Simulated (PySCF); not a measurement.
Cost against size for one kind of job: PySCF, GIAO PBE0/pcSseg-1 NMR shielding, non-relativistic, gas phase; work: shieldings, charges and field gradients. Hardware: one thread of an Arm Neoverse V1, on a shared host. The host was shared with other jobs, so the times are rough.

| species (SMILES) | atoms | electrons | basis functions | SCF cycles | wall time |
| --- | --- | --- | --- | --- | --- |
| O[SiH2][C@H](F)CF | 12 | 58 | 139 | 12 | 12 s |
| CCO[SiH](F)F | 12 | 58 | 139 | 12 | 12 s |
| O=C[SiH2][O][GeH3] | 11 | 74 | 146 | 12 | ? |
| CN([SiH3])[Si@H](C)F | 16 | 66 | 166 | 12 | 23 s |
| NCC[SiH2][SiH2]F | 16 | 66 | 166 | 12 | 22 s |
| C[C@@H](CF)C[SiH2]Cl | 17 | 74 | 183 | 12 | 30 s |
| CC[Si@](C)(Cl)CF | 17 | 74 | 183 | 12 | 30 s |
| C/C=N\[Si@H](C)CC(C)=O | 22 | 78 | 225 | 14 | 54 s |
| [H]/N=C/[C@](C)(C=O)CC[SiH3] | 22 | 78 | 225 | 16 | 75 s |

Task: Estimate the withheld figures.

Result: `O=C[SiH2][O][GeH3]`: 15 s.

Task: Which species took longest, and how many times the shortest run?

Result: `[H]/N=C/[C@](C)(C=O)CC[SiH3]`, at 75 s: about 6.2 times the shortest (12 s).
